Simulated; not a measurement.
The numbers below are computed, except where a source is named.
All-electron atom: Ts in [Rn] 5f14 6d10 7s2 7p5 (a chosen configuration; the ground configuration is not known).

Code: a radial shooting solver on a logarithmic mesh with Libxc functionals. Model: scalar-relativistic Kohn-Sham, PBEsol, spin-polarised, spherical densities, point nucleus; open shells are filled with parallel spins first (spin-orbit coupling, left out, can overturn this in heavy ions); hard spherical wall at 1.5 bohr.

Energy parts (eV):
total: -1443533.40
kinetic: 2084937.55
electron-nucleus: -4034301.41
Hartree: 526327.01
exchange-correlation: -20496.54

Orbitals (lengths in bohr, moments of r in powers of bohr; r(90%) holds 90 % of the orbital's charge):
| orbital | occ. | eigenvalue (eV) | <1/r> | r(90%) |
|---|---|---|---|---|
| 1s up | 1 | -219922.1 | 222.5 | 0.0171 |
| 1s down | 1 | -219921.8 | 222.5 | 0.0171 |
| 2s up | 1 | -45694.56 | 52.05 | 0.0594 |
| 2s down | 1 | -45694.42 | 52.05 | 0.0594 |
| 2p up | 3 | -32546.33 | 33.36 | 0.0647 |
| 2p down | 3 | -32546.14 | 33.36 | 0.0647 |
| 3s up | 1 | -12202.92 | 18.03 | 0.146 |
| 3s down | 1 | -12202.76 | 18.03 | 0.146 |
| 3p up | 3 | -8730.842 | 13.08 | 0.166 |
| 3p down | 3 | -8730.687 | 13.08 | 0.166 |
| 3d up | 5 | -6916.231 | 11.65 | 0.159 |
| 3d down | 5 | -6916.082 | 11.65 | 0.159 |
| 4s up | 1 | -3416.904 | 7.767 | 0.301 |
| 4s down | 1 | -3416.702 | 7.767 | 0.301 |
| 4p up | 3 | -2303.284 | 5.966 | 0.349 |
| 4p down | 3 | -2303.079 | 5.966 | 0.349 |
| 4d up | 5 | -1615.932 | 5.301 | 0.369 |
| 4d down | 5 | -1615.718 | 5.302 | 0.369 |
| 4f up | 7 | -1000.696 | 4.922 | 0.360 |
| 4f down | 7 | -1000.490 | 4.922 | 0.360 |
| 5s up | 1 | -790.6975 | 3.647 | 0.583 |
| 5s down | 1 | -790.3532 | 3.647 | 0.583 |
| 5p up | 3 | -423.6233 | 2.838 | 0.699 |
| 5p down | 3 | -423.3056 | 2.838 | 0.699 |
| 5d up | 5 | -175.2602 | 2.395 | 0.812 |
| 5d down | 5 | -174.9120 | 2.395 | 0.811 |
| 6s up | 1 | -41.2596 | 1.682 | 1.12 |
| 6s down | 1 | -40.7778 | 1.681 | 1.12 |
| 5f up | 7 | 46.3485 | 1.954 | 0.976 |
| 5f down | 7 | 46.7425 | 1.954 | 0.976 |
| 6p up | 3 | 70.9887 | 1.456 | 1.21 |
| 6p down | 3 | 71.4288 | 1.455 | 1.21 |
| 6d up | 5 | 173.0255 | 1.428 | 1.25 |
| 6d down | 5 | 173.4737 | 1.429 | 1.25 |
| 7s up | 1 | 289.1242 | 1.641 | 1.30 |
| 7s down | 1 | 289.8996 | 1.643 | 1.30 |
| 6f up | 0 | 291.2528 | 1.518 | 1.27 |
| 6f down | 0 | 291.7550 | 1.519 | 1.27 |
| 7p up | 3 | 429.3484 | 1.671 | 1.32 |
| 7p down | 2 | 430.2831 | 1.671 | 1.32 |
| 7d up | 0 | 555.2188 | 1.714 | 1.32 |
| 7d down | 0 | 556.1117 | 1.713 | 1.32 |

The highest occupied level is 7p down at 430.28 eV. The configuration is held as typed, so some empty levels lie below it. Summed over all electrons, <r^2> = 38.22 bohr^2, which gives a Langevin (diamagnetic) susceptibility term of -30.3 x 10^-6 cm^3/mol.

Timing: the run behind this took 0.64 s (wall time) on one thread (processor not recorded).
